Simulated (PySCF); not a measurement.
Compound: InMe2(trop), C₉H₁₁InO₂.
Cartesian coordinates in Å at the PBE0-D3(BJ)/def2-SVP level; atoms count from 1:
```
atom  x, y, z in Å
In1    1.7451    0.0548    1.6085
C2     0.8799    0.0659    3.5749
H3    -0.0571    0.6403    3.5455
H4     1.5523    0.5106    4.3216
H5     0.6496   -0.9670    3.8754
C6     3.6720    0.0614    0.6596
H7     3.6652   -0.6730   -0.1587
H8     4.4805   -0.1872    1.3608
H9     3.8615    1.0582    0.2351
O10    0.4476    1.3235    0.3651
C11   -0.3916    0.7352   -0.3892
C12   -1.2564    1.5232   -1.1810
C13   -2.2545    1.1783   -2.0829
C14   -2.7056   -0.0782   -2.4807
C15   -2.2247   -1.3070   -2.0338
C16   -1.2197   -1.5913   -1.1187
C17   -0.3757   -0.7515   -0.3583
O18    0.4738   -1.2890    0.4216
H19   -1.0809    2.5924   -1.0317
H20   -2.7605    2.0301   -2.5488
H21   -3.5152   -0.1024   -3.2142
H22   -2.7094   -2.1886   -2.4655
H23   -1.0188   -2.6490   -0.9262
```

NICS is the negative of the GIAO shielding at a point without a nucleus: at the ring centre (0) and 1 Å above and below it (1); zz is the component along the ring normal. Level: GIAO KT2/pcSseg-1 (def2-TZVP on In) (PySCF, non-relativistic apart from core potentials, gas phase) on the PBE0-D3(BJ)/def2-SVP geometry, one conformer. Atoms past krypton carry core potentials. Spin–orbit coupling is left out although an atom past zinc is present.

Ring bond lengths (Å): C11–C12 1.413, C12–C13 1.389, C13–C14 1.393, C14–C15 1.393, C15–C16 1.389, C16–C17 1.413, C17–C11 1.487.

Task: What do the NICS probes read (ppm)?

Result: 
```
                       ring                   type  NICS(0)  NICS(1), two faces  NICS(1)zz, two faces  rms pucker (Å)  centre to ring atoms, mean (Å)
C11–C12–C13–C14–C15–C16–C17  7-membered carbocycle     -3.4         -6.1 / -6.1         -13.5 / -13.5            0.00                            1.63
```

Task: What can be read from them?

Result: 
- C11–C12–C13–C14–C15–C16–C17: mean NICS(1)zz -13.5 ppm, shielded.

Task: What is the mean of the two in-plane components of NICS at the first NICS(1) probe listed for ring C11–C12–C13–C14–C15–C16–C17, 1 Å off the ring?

Result: The isotropic value is a third of the trace: (3 × -6.1 − (-13.5))/2 = -2.4 ppm.

Task: Give the inner angles of the rings.

Result: 
- C11–C12–C13–C14–C15–C16–C17: C11 125.2°, C12 131.7°, C13 130.0°, C14 126.3°, C15 129.9°, C16 131.7°, C17 125.2°; sum 900.0° against 900° for a flat convex ring.

Task: What are the shieldings of the ring atoms and their hydrogens in the same run (means over atoms taken as equivalent)?

Result: 
| atoms | environment | σ isotropic (ppm) |
| --- | --- | --- |
| C11 (×2) | carbon bonded to 2 C and O | 13.5 |
| C12 (×2) | carbon bonded to 2 C and H | 63.3 |
| C13 (×2) | carbon bonded to 2 C and H | 52.4 |
| C14 | carbon bonded to 2 C and H | 62.9 |
| H19 (×2) | hydrogen on carbon | 24.10 |
| H20 (×2) | hydrogen on carbon | 24.24 |
| H21 | hydrogen on carbon | 24.60 |

Task: How do the values depend on the level or the medium?

Result: 
```json
{"level": "KT2/pcSseg-1 (def2-TZVP on In), gas", "NICS(0), C11–C12–C13–C14–C15–C16–C17": "-3.4", "mean NICS(1)zz, C11–C12–C13–C14–C15–C16–C17": "-13.5"}
{"level": "PBE0/pcSseg-1 (def2-TZVP on In), gas", "NICS(0), C11–C12–C13–C14–C15–C16–C17": "-3.3", "mean NICS(1)zz, C11–C12–C13–C14–C15–C16–C17": "-14.7"}
```

The geometry is the same throughout.

Time: 42 s wall, 99 s CPU; peak memory 2.2 GiB. Hardware: 2 threads of an AMD EPYC 9R45, shared host. This is the whole shielding run at KT2/pcSseg-1 (def2-TZVP on In), SCF included.
